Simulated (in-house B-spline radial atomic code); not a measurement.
## TDHF excitations of Og⁶⁺

Method: TDHF. Computed with an all-electron radial atomic-structure program (B-spline basis): linear response of the closed shell [Rn] 5f14 6d10 7s2 with bare exchange (time-dependent Hartree-Fock); scalar-relativistic (spin-free one-electron X2C), finite nucleus, no spin-orbit coupling, no double excitations, S, P, D and F terms only; shells from n = 5 respond. Only terms of natural parity with L up to 3 were computed.

The configuration is carried over from the isoelectronic series.

Spin-orbit coupling is strong here, so these LS terms don't match observed levels.

Command:
```bash
python run_td.py task.json out
```
Settings (radii: box in bohr, nucleus in fm):
```
Z                        118
electrons                112
configuration            [Rn] 5f14 6d10 7s2
hamiltonian              x2c
method                   hf
box_radius               14.35
rms_radius               6.13519
intervals                69
```

Cost of the run: 3.9 s on 1 thread of Intel(R) Xeon(R) Platinum 8488C (Sapphire Rapids) (shared host).

The lowest states, in the order of their Tamm-Dancoff energies; the method's threshold (minus the highest occupied level) is 92.28 eV. Labels give the largest channel, * marks a mixed state, and oscillator strengths are full-response dipole values. Energies in eV:

```
      state  full response  Tamm-Dancoff  oscillator strength
 7s → 7p 3P         23.853        24.084                    -
 7s → 7p 1P              ?             ?                    ?
 6d → 7p 3P          37.32         37.43                    -
 6d → 7p 3F          37.57         37.77                    -
 6d → 7p 1F          38.74         38.80                    -
 6d → 7p 1P          39.63         39.74                 1.59
 7s → 6f 3F          42.61         42.70                    -
 7s → 6f 1F          44.02         44.08                    -
 7s → 8s 3S          45.66         45.67                    -
 7s → 7d 3D          46.34         46.36                    -
 7s → 8s 1S          46.57         46.63                    -
 7s → 7d 1D          46.98         47.00                    -
6d → 6f 3P*          54.18         54.27                    -
 7s → 8p 1P          55.41         55.42                0.102
7s → 8p 3P*          55.43         55.44                    -
 6d → 6f 3F          56.76         56.82                    -
 6d → 6f 1F          58.30         58.34                    -
 6d → 7d 3S          59.45         59.48                    -
 6d → 8s 3D          60.14         60.16                    -
 6d → 8s 1D              ?             ?                    -
 6d → 7d 3D          61.25         61.26                    -
 6d → 7d 1D          61.62         61.64                    -
```

**Question.** Where does 7s → 7p 1P lie?

**Answer.** At 27.283 eV in full response, 27.560 eV in Tamm-Dancoff, oscillator strength 1.78.

**Question.** Where does 6d → 8s 1D lie?

**Answer.** At 60.55 eV in full response, 60.57 eV in Tamm-Dancoff.

**Question.** How large is the singlet-triplet splitting of 7s → 7p (P terms) in Tamm-Dancoff?

**Answer.** 3.48 eV, from the unrounded values.

**Question.** What polarisabilities and dispersion coefficient does the method give?

**Answer.** Dipole 4.932 bohr³, quadrupole 7.931 bohr⁵, C6 32.78 hartree·bohr⁶ for two such species.
